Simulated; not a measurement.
Results of a calculation; reference values are marked as such.
No2+, 100 electrons, occupied as [Rn] 5f14.

Level of theory: Dirac Kohn-Sham, PBE, spin-unpolarised, spherical densities, finite nucleus; Fermi nuclear charge, rms radius 5.9 fm (estimated from 0.836 A^(1/3) + 0.57 fm) (a radial shooting solver on a logarithmic mesh with Libxc functionals).

Energy parts (eV):
part                       energy
total                 -1000263.01
kinetic                1306394.74
electron-nucleus      -2657090.45
Hartree                 366296.35
exchange-correlation    -15863.65

Orbitals (lengths in bohr, moments of r in powers of bohr):
| orbital | occ. | eigenvalue (eV) | <r^2> |
|---|---|---|---|
| 1s1/2 | 2 | -149482.6 | 0.0001930 |
| 2s1/2 | 2 | -29090.22 | 0.002789 |
| 2p1/2 | 2 | -28204.28 | 0.001866 |
| 2p3/2 | 4 | -21718.22 | 0.003019 |
| 3s1/2 | 2 | -7583.122 | 0.01816 |
| 3p1/2 | 2 | -7165.653 | 0.01609 |
| 3p3/2 | 4 | -5631.420 | 0.02209 |
| 3d3/2 | 4 | -4975.366 | 0.01635 |
| 3d5/2 | 6 | -4685.323 | 0.01792 |
| 4s1/2 | 2 | -2050.032 | 0.08252 |
| 4p1/2 | 2 | -1853.444 | 0.08109 |
| 4p3/2 | 4 | -1433.282 | 0.1064 |
| 4d3/2 | 4 | -1123.717 | 0.1031 |
| 4d5/2 | 6 | -1050.019 | 0.1107 |
| 4f5/2 | 6 | -642.0818 | 0.09900 |
| 4f7/2 | 8 | -621.3677 | 0.1025 |
| 5s1/2 | 2 | -484.1302 | 0.3341 |
| 5p1/2 | 2 | -401.6579 | 0.3541 |
| 5p3/2 | 4 | -291.0877 | 0.4657 |
| 5d3/2 | 4 | -170.5698 | 0.5582 |
| 5d5/2 | 6 | -154.3549 | 0.6040 |
| 5f5/2 | 6 | -22.0196 | 1.308 |
| 5f7/2 | 8 | -19.6774 | 1.428 |
| 6s1/2 | 2 | -78.3865 | 1.637 |
| 6p1/2 | 2 | -53.7358 | 2.042 |
| 6p3/2 | 4 | -37.1464 | 3.016 |
| 6d3/2 | 0 | -13.4295 | 7.568 |
| 6d5/2 | 0 | -12.6065 | 8.467 |
| 7s1/2 | 0 | -16.1193 | 11.04 |

The highest occupied level is 5f7/2 at -19.677 eV. The density falls to 0.001 e/bohr^3 at r = 3.46 bohr. The electron density at the nucleus is 1.449e+07 e/bohr^3. For comparison, the ionisation energy in NIST's Atomic Spectra Database is 25.8 eV (semi-empirical). In exact Kohn-Sham theory the highest level is minus the ionisation energy, but local and semilocal functionals leave it too shallow, through self-interaction and a potential that decays too fast; potentials with the right tail come closer.

Time and hardware: the calculation behind this needed 0.2 s of wall time on one thread (processor not recorded).
